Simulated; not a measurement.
Species: Pu+. Configuration: [Rn] 5f6 7s1.

All-electron calculation, scalar-relativistic Kohn-Sham, PBE, spin-polarised, spherical densities, finite nucleus; open shells are filled with parallel spins first (spin-orbit coupling, left out, can overturn this in heavy ions); Fermi nuclear charge, rms radius 5.8948 fm. Program: a radial shooting solver on a logarithmic mesh with Libxc functionals.

Energy parts (Ry):
| part | energy |
|---|---|
| total | -59098.2257 |
| kinetic | 70035.0135 |
| electron-nucleus | -150060.2662 |
| Hartree | 21908.3683 |
| exchange-correlation | -981.3412 |

Orbitals (lengths in bohr, moments of r in powers of bohr; r(max) is where P^2 peaks; r(90%) holds 90 % of the orbital's charge):
orbital  occ.  eigenvalue (Ry)  r(90%)   <1/r>    r(max)
1s up       1        -8980.063  0.0245   127.4  0.007817
1s down     1        -8980.062  0.0245   127.4  0.007817
2s up       1        -1693.392  0.0868   30.06   0.04673
2s down     1        -1693.390  0.0868   30.06   0.04673
2p up       3        -1397.273  0.0851   24.83   0.04016
2p down     3        -1397.272  0.0851   24.83   0.04016
3s up       1        -430.7911   0.210   11.06    0.1324
3s down     1        -430.7493   0.210   11.06    0.1324
3p up       3        -348.9714   0.221   9.597    0.1357
3p down     3        -348.9277   0.221   9.598    0.1357
3d up       5        -280.0513   0.208   8.882    0.1110
3d down     5        -280.0173   0.208   8.882    0.1110
4s up       1        -111.3626   0.442   4.836    0.2945
4s down     1        -111.3353   0.442   4.835    0.2945
4p up       3        -84.63933   0.482   4.234    0.3157
4p down     3        -84.61672   0.482   4.233    0.3157
4d up       5        -58.46921   0.512   3.824    0.3185
4d down     5        -58.44434   0.511   3.824    0.3186
4f up       7        -31.03376   0.526   3.483    0.2755
4f down     7        -30.99372   0.526   3.483    0.2756
5s up       1        -25.21163   0.903   2.193    0.6090
5s down     1        -25.07579   0.900   2.200    0.6082
5p up       3        -16.88224    1.03   1.886    0.6778
5p down     3        -16.70087    1.02   1.894    0.6764
5d up       5         -8.30420    1.23   1.568    0.7639
5d down     5         -8.07618    1.23   1.576    0.7612
6s up       1         -4.12852    2.01  0.9327     1.293
6s down     1         -3.88542    2.03  0.9239     1.297
6p up       3         -2.16568    2.56  0.7313     1.556
6p down     3         -1.97139    2.60  0.7184     1.570
7s up       1         -0.68714    5.37  0.3359     3.271
5f up       6         -0.67367    2.29  0.9752    0.9937
7s down     0         -0.57969    5.40  0.3318     3.333
6d up       0         -0.53918    4.67  0.4233     2.341
5f down     0         -0.43742    2.47  0.9486    0.9912
6d down     0         -0.41752    4.82  0.4076     2.414
7p up       0         -0.39297    7.33  0.2443     4.425

The highest occupied level is 5f up at -9.166 eV. The spin density at the nucleus is 183.1 e/bohr^3 (1s 0.7, 2s -1.6, 3s -14.3, 4s 14.0, 5s -60.1, 6s 41.3, 7s 203.2). Summed over all electrons, <r^2> = 73.26 bohr^2, which gives a Langevin (diamagnetic) susceptibility term of -58 x 10^-6 cm^3/mol. Spin moment in Bohr magnetons: 7. The density falls to 0.001 e/bohr^3 at r = 4.54 bohr. The electron density at the nucleus is 8.026e+06 e/bohr^3 (large components only). For comparison, the ionisation energy in NIST's Atomic Spectra Database is 11.5 eV (semi-empirical). In exact Kohn-Sham theory the highest level is minus the ionisation energy, but local and semilocal functionals leave it too shallow, through self-interaction and a potential that decays too fast; potentials with the right tail come closer.

The run behind this took 0.46 s on one thread (processor not recorded).
